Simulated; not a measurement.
Results of a calculation; reference values are marked as such.
Correlation energies from several functionals, in hartree. Species: Sb3+ [Kr] 4d10 5s2; Cs4+ [Kr] 4d10 5s2 5p3. Level of theory: non-relativistic Kohn-Sham, exchange-only B88, spin-polarised, spherical densities, point nucleus (a radial shooting solver on a logarithmic mesh with Libxc functionals). Every spin shell is full or empty, so the densities are truly spherical. Functionals are evaluated on that one density, not self-consistently.

[
 {"functional": "PW92", "Sb3+": "-4.7267", "Cs4+": "-5.0566"},
 {"functional": "VWN5", "Sb3+": "-4.7474", "Cs4+": "-5.0790"},
 {"functional": "PZ", "Sb3+": "-4.7256", "Cs4+": "-5.0535"},
 {"functional": "Wigner", "Sb3+": "-2.5870", "Cs4+": "-2.6844"},
 {"functional": "Chachiyo", "Sb3+": "-4.6665", "Cs4+": "-4.9920"},
 {"functional": "PBE", "Sb3+": "-2.6212", "Cs4+": "-2.8077"},
 {"functional": "PBEsol", "Sb3+": "-2.9660", "Cs4+": "-3.1771"},
 {"functional": "LYP", "Sb3+": "-2.4950", "Cs4+": "-2.6439"},
 {"functional": "P86", "Sb3+": "-2.9721", "Cs4+": "-3.1880"},
 {"functional": "PW91", "Sb3+": "-2.8366", "Cs4+": "-3.0413"},
 {"functional": "OP (B88)", "Sb3+": "-2.4260", "Cs4+": "-2.5659"},
 {"functional": "revTPSS", "Sb3+": "-2.6534", "Cs4+": "-2.8386"},
 {"functional": "SCAN", "Sb3+": "-2.6177", "Cs4+": "-2.8057"},
 {"functional": "B95", "Sb3+": "-3.2226", "Cs4+": "-3.4701"}
]

Two timed runs behind this took 0.31 s of wall time each, on one thread (processor not recorded).
